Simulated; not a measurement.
Reaction 2 R1 → P1 + P2, each structure at its B3LYP-D3(BJ)/def2-TZVP stationary point, reached from a drawn start (curvature not checked).
P1: I4Ti (SMILES [I][Ti]([I])([I])[I]), charge 0, multiplicity 1.
R1, I3Ti (SMILES [I][Ti]([I])[I]) (charge 0, multiplicity 2, Z-matrix in Å and degrees):
```
Ti
I 1 2.5647
I 1 2.5647 2 119.99
I 1 2.5647 2 120.00 3 -179.90
```
P2, I2Ti (SMILES [I][Ti][I]) (charge 0, multiplicity 3, Z-matrix in Å and degrees):
```
Ti
I 1 2.6140
I 1 2.6140 2 179.84
```

P less R. No zero-point or thermal terms; singlets are restricted closed shells; open shells are unrestricted; no spin–orbit coupling. The spin states of the d-block species are the ones drawn and need not be the lowest.

Correlated levels freeze the cores. In cc and def2 sets filled d and f shells under p-block atoms count as core.

Run with an electronic-structure code (Gaussian basis) for Hartree–Fock, density functionals and correlated methods. Each number belongs to the level named beside it. Elements past Kr take the def2 small-core potentials, without spin–orbit coupling.

Total energies in hartree:

```
structure  PBE/def2-TZVPP  r2SCAN/def2-TZVPP  CCSD(T)/def2-TZVPP
---------  --------------  -----------------  ------------------
P1           -2040.297966       -2041.001726        -2036.077295
R1           -1742.518044       -1743.098303        -1739.190404
P2           -1444.722635       -1445.179671        -1442.289821
```

Task: Work out the reaction energy at each level in kJ/mol (1 hartree = 2625.49964 kJ/mol), and say how far PBE/def2-TZVPP lies from CCSD(T)/def2-TZVPP.

Result: 
- PBE/def2-TZVPP: (-2040.297966) + (-1444.722635) − 2 × (-1742.518044) = 0.015487 hartree = 40.7 kJ/mol
- r2SCAN/def2-TZVPP: (-2041.001726) + (-1445.179671) − 2 × (-1743.098303) = 0.015209 hartree = 39.9 kJ/mol
- CCSD(T)/def2-TZVPP: (-2036.077295) + (-1442.289821) − 2 × (-1739.190404) = 0.013692 hartree = 35.9 kJ/mol
PBE/def2-TZVPP less CCSD(T)/def2-TZVPP: 4.8 kJ/mol as the difference of the rounded values above, so its last digit is uncertain. CCSD(T)/def2-TZVPP is the level counted from, the highest shown, and no exact or measured value.

The program is an electronic-structure code.
